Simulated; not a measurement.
Species: the nobelium ion No22+. Configuration: [Hg] (the NIST ground configuration).

Method: scalar-relativistic Kohn-Sham, r2SCAN, spin-polarised, spherical densities, finite nucleus; meta-GGA in the generalised Kohn-Sham scheme; Fermi nuclear charge, rms radius 5.9 fm (estimated from 0.836 A^(1/3) + 0.57 fm); computed with a radial shooting solver on a logarithmic mesh with Libxc functionals.

Energy parts (hartree):
| part | energy |
|---|---|
| total | -36381.5437 |
| kinetic | 45007.8621 |
| electron-nucleus | -92540.7055 |
| Hartree | 11700.4283 |
| exchange-correlation | -549.1286 |

Orbitals (lengths in bohr, moments of r in powers of bohr; r(max) is where P^2 peaks):
orbital,occ.,eigenvalue (hartree),<r^4>,r(max)
1s,2,-5535.700,1.106e-07,0.006631
2s,2,-1096.040,0.00001432,0.04083
2p,6,-876.4155,0.00001475,0.03612
3s,2,-300.8818,0.0005026,0.1165
3p,6,-241.1350,0.0006578,0.1220
3d,10,-197.3177,0.0005178,0.1005
4s,2,-95.54779,0.009570,0.2581
4p,6,-76.01082,0.01406,0.2808
4d,10,-59.19276,0.01709,0.2830
4f,14,-42.50828,0.01656,0.2412
5s,2,-36.38379,0.1405,0.5194
5p,6,-29.81536,0.2206,0.5782
5d,10,-23.57857,0.3368,0.6306
6s,2,-18.01804,1.423,0.9662

The highest occupied level is 6s at -490.30 eV. Summed over all electrons, <r^2> = 13.55 bohr^2, which gives a Langevin (diamagnetic) susceptibility term of -10.7 x 10^-6 cm^3/mol. The electron density at the nucleus is 1.637e+07 e/bohr^3 (large components only). For comparison, the ionisation energy in NIST's Atomic Spectra Database is 496 eV (theoretical). In exact Kohn-Sham theory the highest level is minus the ionisation energy, but local and semilocal functionals leave it too shallow, through self-interaction and a potential that decays too fast; potentials with the right tail come closer.

Beside tabulated values, note that scalar-relativistic runs lack spin-orbit coupling.

Timing: the run behind this needed 0.28 s (wall time) on one thread (processor not recorded).
